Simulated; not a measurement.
Exchange energies: the exact (Fock) value of the Kohn-Sham orbitals and density-functional approximations, as 100 (|E| - |E exact|)/|E exact|, negative where the magnitude is too small. Species: Mo+ [Kr] 4d5; Ra [Rn] 7s2; Sb4+ [Kr] 4d10 5s1; Cr17+ [He] 2s2 2p3; Fr4+ [Hg] 6p3. Method: non-relativistic Kohn-Sham, LDA (Slater exchange, Perdew-Wang correlation), spin-polarised, spherical densities, point nucleus; computed with a radial shooting solver on a logarithmic mesh with Libxc functionals. Every spin shell is full or empty, so the densities are truly spherical. Functionals are evaluated on that one density, not self-consistently.

[
 {"functional": "exact (hartree)", "Mo+": "-119.612", "Ra": "-401.209", "Sb4+": "-162.594", "Cr17+": "-28.4517", "Fr4+": "-393.176"},
 {"functional": "LDA", "Mo+": "-5.19", "Ra": "-3.68", "Sb4+": "-4.85", "Cr17+": "-9.65", "Fr4+": "-3.70"},
 {"functional": "B88", "Mo+": "+0.06", "Ra": "+0.03", "Sb4+": "+0.01", "Cr17+": "-0.29", "Fr4+": "+0.03"},
 {"functional": "PBEsol", "Mo+": "-2.39", "Ra": "-1.76", "Sb4+": "-2.27", "Cr17+": "-4.26", "Fr4+": "-1.77"},
 {"functional": "revPBE", "Mo+": "-0.25", "Ra": "-0.29", "Sb4+": "-0.30", "Cr17+": "-0.28", "Fr4+": "-0.29"},
 {"functional": "PW91", "Mo+": "+0.02", "Ra": "+0.01", "Sb4+": "-0.03", "Cr17+": "-0.61", "Fr4+": "+0.01"},
 {"functional": "PW86", "Mo+": "-0.07", "Ra": "-0.45", "Sb4+": "-0.22", "Cr17+": "+0.15", "Fr4+": "-0.45"},
 {"functional": "AM05", "Mo+": "-4.80", "Ra": "-3.50", "Sb4+": "-4.51", "Cr17+": "-8.03", "Fr4+": "-3.52"},
 {"functional": "B86b", "Mo+": "+0.04", "Ra": "-0.04", "Sb4+": "-0.03", "Cr17+": "-0.30", "Fr4+": "-0.04"},
 {"functional": "MS2", "Mo+": "-0.50", "Ra": "-0.70", "Sb4+": "-0.61", "Cr17+": "-0.02", "Fr4+": "-0.70"},
 {"functional": "Tao-Mo", "Mo+": "-0.74", "Ra": "-0.87", "Sb4+": "-0.83", "Cr17+": "-0.21", "Fr4+": "-0.86"},
 {"functional": "TASK", "Mo+": "-2.33", "Ra": "-1.80", "Sb4+": "-2.20", "Cr17+": "-2.55", "Fr4+": "-1.78"}
]

Cost: 5 timed runs behind this needed 0.13 to 0.42 s of wall time each (median 0.29 s), on one thread (processor not recorded).
